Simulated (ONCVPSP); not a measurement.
**Building the ONCV potential for caesium (PBEsol, fully relativistic).**

Cs (Z = 55), optimised norm-conserving Vanderbilt (ONCV), made with ONCVPSP 4.0.1 (PBEsol, fully relativistic). Core [Kr] 4d10 5s2, reference 5p6 5d0.5 6s0.5. Waves: 6s: rc 3.60 bohr, ncon 4, nbas 8, qcut 1.8 1/bohr, 2 projectors, debl 2.3 Ha; 5p: rc 2.60 bohr, ncon 4, nbas 7, qcut 5.9 1/bohr, 2 projectors, debl 1.9 Ha; 5d: rc 3.75 bohr, ncon 4, nbas 7, qcut 2.2 1/bohr, 2 projectors, debl 1.4 Ha. Local part: polynomial inside 2.55 bohr (lpopt 5, dvloc0 1 Ha). Core correction: none.

Open shells are filled in proportion to 2j + 1.

All-electron outer shells of the reference configuration (PBEsol, scalar-relativistic, ld1.x):

```json
{"shell": "5s", "level (eV)": "-26.83", "outermost node (bohr)": "0.82", "outermost maximum (bohr)": "1.54"}
{"shell": "5p", "level (eV)": "-13.60", "outermost node (bohr)": "0.89", "outermost maximum (bohr)": "1.79"}
{"shell": "6s", "level (eV)": "-2.12", "outermost node (bohr)": "2.11", "outermost maximum (bohr)": "4.80"}
{"shell": "5d", "level (eV)": "-0.45", "outermost node (bohr)": "1.06", "outermost maximum (bohr)": "3.38"}
```

Task: Is a potential produced?

Result: No. ONCVPSP 4.0.1 stopped with "optimize: ERROR ps0norm > uunorm, code will stop": the continuity conditions at rc already need more norm inside rc than the all-electron wave has, so norm conservation cannot be met. It happened in the s channel.

Run time: the ONCVPSP run behind this lasted 0.74 s of wall time on one thread (processor not recorded).
